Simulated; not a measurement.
The cluster IrC6⁻. Charge -1, multiplicity 1. Geometry r2SCAN-D4/def2-SVPD; atoms count from 1.

```tsv
atom	x (Å)	y (Å)	z (Å)
Ir1	-1.907	-0.123	-1.549
C2	0.187	1.498	0.299
C3	-0.576	0.693	-0.495
C4	-0.485	-0.858	-0.557
C5	0.948	0.641	0.976
C6	0.465	-1.253	0.269
C7	1.369	-0.600	1.057
```

In the def2 sets Ir takes a core potential; there is no spin–orbit coupling. The restricted singlet is unstable towards broken spin symmetry in Hartree–Fock (as tested in another run); at PBE0-D4/def2-TZVPD this wasn't settled. Another isomer (singlet) lies 1.48 eV lower at PBE0-D4/def2-TZVPD; other spin states weren't run for this one.

(1) Estimate the Mulliken populations from the PBE0/def2-TZVPD orbitals of the program.

(2) And the Mayer bond orders between heavy atoms (over 0.3)?

## Answers

(1) 
```
atom  charge (e)  d electrons
 Ir1       -0.21         7.93
  C2       -0.77            –
  C3        0.12            –
  C4        0.01            –
  C5        0.52            –
  C6        0.05            –
  C7       -0.72            –
```
Mulliken values depend strongly on the basis. With diffuse functions, as here, like atoms can get unlike values, and bond orders can come out too low or too high.

(2) Ir1–C3 1.52 (1.88 Å); Ir1–C4 1.10 (1.88 Å); C2–C3 1.25 (1.36 Å); C2–C5 1.41 (1.33 Å); C3–C4 1.09 (1.55 Å); C4–C6 1.62 (1.32 Å); C5–C7 1.45 (1.31 Å); C6–C7 1.08 (1.37 Å).
